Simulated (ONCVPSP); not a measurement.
Pseudopotential generation for lanthanum: ONCV, PBE, scalar-relativistic.

The input file (ONCVPSP 4.0.1):

```
# ATOM AND REFERENCE CONFIGURATION
# atsym  z   nc   nv     iexc    psfile
  La 57.00   10    4        4      upf
#
#   n    l    f
    1    0    2.00
    2    0    2.00
    2    1    6.00
    3    0    2.00
    3    1    6.00
    3    2   10.00
    4    0    2.00
    4    1    6.00
    4    2   10.00
    5    0    2.00
    5    1    6.00
    5    2    1.00
    6    0    1.75
    6    1    0.25
#
# PSEUDOPOTENTIAL AND OPTIMIZATION
# lmax
    3
#
#   l,   rc,      ep,       ncon, nbas, qcut
    0    3.05    0.00    4    8    1.70
    1    0.75    0.00    4    7   18.30
    2    2.40    0.00    4    9    4.20
    3    2.75    0.16    3    6    4.70
#
# LOCAL POTENTIAL
# lloc, lpopt,  rc(5),   dvloc0
    4    5    0.55    0.00
#
# VANDERBILT-KLEINMAN-BYLANDER PROJECTORs
# l, nproj, debl
    0    2    3.80
    1    2    3.40
    2    2    0.80
    3    1    3.00
#
# MODEL CORE CHARGE
# icmod, fcfact, rcfact
    2    0.40    0.85
#
# LOG DERIVATIVE ANALYSIS
# epsh1, epsh2, depsh
   -2.00    5.00    0.02
#
# OUTPUT GRID
# rlmax, drl
    6.00    0.01
#
# TEST CONFIGURATIONS
# ncnf
    4
# nvcnf
#   n    l    f
    4
    5    1    6.00
    5    2    1.00
    6    0    2.00
    6    1    0.00
#
    4
    5    1    6.00
    5    2    1.00
    6    0    1.00
    6    1    0.00
#
    4
    5    1    6.00
    5    2    1.00
    6    0    0.00
    6    1    0.00
#
    4
    5    1    6.00
    5    2    1.00
    6    0    1.50
    6    1    0.00
#
```

Command:

```bash
oncvpsp.x < La.dat > La.out
```

Output (shortened: citation, most of the input echo, consistency checks and plot data are left out):

```
ONCVPSP  (Optimized Norm-Conservinng Vanderbilt PSeudopotential)
scalar-relativistic version 4.0.1

#   n    l    f        energy (Ha)
    1    0    2.00    -1.4241418E+03
    2    0    2.00    -2.2671733E+02
    2    1    6.00    -2.0319057E+02
    3    0    2.00    -4.8500601E+01
    3    1    6.00    -4.0989020E+01
    3    2   10.00    -3.0200448E+01
    4    0    2.00    -9.8027768E+00
    4    1    6.00    -7.3603863E+00
    4    2   10.00    -3.8269298E+00
    5    0    2.00    -1.4409365E+00
    5    1    6.00    -8.3354803E-01
    5    2    1.00    -1.2190449E-01
    6    0    1.75    -1.4112133E-01
    6    1    0.25    -5.4677296E-02

Reference configufation results
  iterations    25
  all-electron total energy (Ha)   -8.49326380D+03

Begin loop to  construct optimized pseudo wave functions
and semi-local pseudopoentials for all angular momenta

   Wellstate for l =  0  n =  9
     eigenvalue =   3.6589
     asymptotic potential =   4.1589
     half-point radius =  4.8049

Calculating optimized projector #   1

 for l=   0

    Fraction of norm inside rc  0.166461
    Optimizing pswf for qcut=   1.70 a_B^-1,  ecut=   1.45 Ha

optimize: ERROR ps0norm > uunorm, code will stop
```

The run stopped because the continuity conditions at rc already need more norm inside rc than the all-electron wave has, so norm conservation cannot be met.

The run took about 0.39 s on one core of a shared server CPU.
